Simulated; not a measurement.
Ru₃C₉Se₂O₉⁺ (relaxed from a model of Ru3(CO)9Se2, whose bonding it doesn't keep). The state is a doublet with charge 1. Geometry PBE-D4/def2-SVP, that of the neutral singlet; atoms count from 1.

```xyz
23

Ru   -0.9505   -0.9524    0.3093
C    -1.3884   -1.4407    2.0824
O    -1.6394   -1.7434    3.1727
C    -0.8585   -2.7374   -0.3067
O    -0.7855   -3.8329   -0.6785
C    -2.7175   -0.5889   -0.2773
O    -3.8372   -0.4936   -0.5769
Ru    1.8501   -0.5644    0.7003
C     3.3432    0.5469    0.4218
O     4.2491    1.2474    0.2389
C     2.6543   -2.2036    0.1603
O     3.1386   -3.2016   -0.1739
C     2.1426   -0.9193    2.5478
O     2.3142   -1.1321    3.6737
Ru   -0.8081    1.5872   -1.0262
C    -2.1798    2.7165   -0.3180
O    -2.9978    3.4078    0.1187
C    -1.6635    1.4209   -2.7289
O    -2.1661    1.3203   -3.7658
C     0.3663    2.9568   -1.5113
O     1.1149    3.7927   -1.8005
Se    0.7152   -0.3613   -1.5591
Se    0.1036    1.1750    1.2973
```

In the def2 sets Ru takes a core potential; there is no spin–orbit coupling. Single mean-field runs in def2-TZVP are fitted with def2-universal-jkfit.

Q: Estimate the Mulliken populations from the PBE0/def2-TZVP orbitals of the program.

A: 
```json
{"atom": "Ru1", "charge (e)": "0.18", "spin (α − β)": "0.41", "d electrons": "6.75"}
{"atom": "C2", "charge (e)": "0.07", "spin (α − β)": "-0.01", "d electrons": "–"}
{"atom": "O3", "charge (e)": "-0.04", "spin (α − β)": "0.03", "d electrons": "–"}
{"atom": "C4", "charge (e)": "0.07", "spin (α − β)": "-0.01", "d electrons": "–"}
{"atom": "O5", "charge (e)": "-0.04", "spin (α − β)": "0.03", "d electrons": "–"}
{"atom": "C6", "charge (e)": "0.06", "spin (α − β)": "0.03", "d electrons": "–"}
{"atom": "O7", "charge (e)": "-0.06", "spin (α − β)": "0.02", "d electrons": "–"}
{"atom": "Ru8", "charge (e)": "0.26", "spin (α − β)": "0.37", "d electrons": "6.69"}
{"atom": "C9", "charge (e)": "0.08", "spin (α − β)": "0.03", "d electrons": "–"}
{"atom": "O10", "charge (e)": "-0.04", "spin (α − β)": "0.00", "d electrons": "–"}
{"atom": "C11", "charge (e)": "0.06", "spin (α − β)": "0.01", "d electrons": "–"}
{"atom": "O12", "charge (e)": "-0.03", "spin (α − β)": "0.02", "d electrons": "–"}
{"atom": "C13", "charge (e)": "0.06", "spin (α − β)": "0.01", "d electrons": "–"}
{"atom": "O14", "charge (e)": "-0.03", "spin (α − β)": "0.02", "d electrons": "–"}
{"atom": "Ru15", "charge (e)": "0.28", "spin (α − β)": "0.16", "d electrons": "6.72"}
{"atom": "C16", "charge (e)": "0.08", "spin (α − β)": "0.00", "d electrons": "–"}
{"atom": "O17", "charge (e)": "-0.03", "spin (α − β)": "0.00", "d electrons": "–"}
{"atom": "C18", "charge (e)": "0.08", "spin (α − β)": "0.00", "d electrons": "–"}
{"atom": "O19", "charge (e)": "-0.03", "spin (α − β)": "0.00", "d electrons": "–"}
{"atom": "C20", "charge (e)": "0.10", "spin (α − β)": "0.01", "d electrons": "–"}
{"atom": "O21", "charge (e)": "-0.04", "spin (α − β)": "0.00", "d electrons": "–"}
{"atom": "Se22", "charge (e)": "-0.02", "spin (α − β)": "-0.06", "d electrons": "–"}
{"atom": "Se23", "charge (e)": "-0.02", "spin (α − β)": "-0.06", "d electrons": "–"}
```
Mulliken values depend strongly on the basis.

Q: Where does the spin sit?

A: Summed by element: Ru 0.93, C 0.09, O 0.11, Se -0.13, of 1 unpaired in all. Largest on single atoms: Ru1 0.41, Ru8 0.37, Ru15 0.16.

Q: And the Mayer bond orders between heavy atoms (over 0.3)?

A: Ru1–C2 1.00 (1.89 Å); Ru1–C4 1.00 (1.89 Å); Ru1–C6 1.08 (1.90 Å); Ru1–Se22 0.73 (2.57 Å); Ru1–Se23 0.73 (2.57 Å); Ru8–C9 1.10 (1.88 Å); Ru8–C11 0.99 (1.90 Å); Ru8–C13 0.99 (1.90 Å); Ru8–Se22 0.80 (2.54 Å); Ru8–Se23 0.80 (2.54 Å); Ru15–C16 0.97 (1.91 Å); Ru15–C18 0.96 (1.91 Å); Ru15–C20 1.12 (1.87 Å); Ru15–Se22 0.80 (2.53 Å); Ru15–Se23 0.80 (2.53 Å); C2–O3 2.33 (1.16 Å); C4–O5 2.32 (1.16 Å); C6–O7 2.28 (1.16 Å); C9–O10 2.32 (1.16 Å); C11–O12 2.33 (1.16 Å); C13–O14 2.33 (1.16 Å); C16–O17 2.34 (1.16 Å); C18–O19 2.34 (1.16 Å); C20–O21 2.32 (1.16 Å).
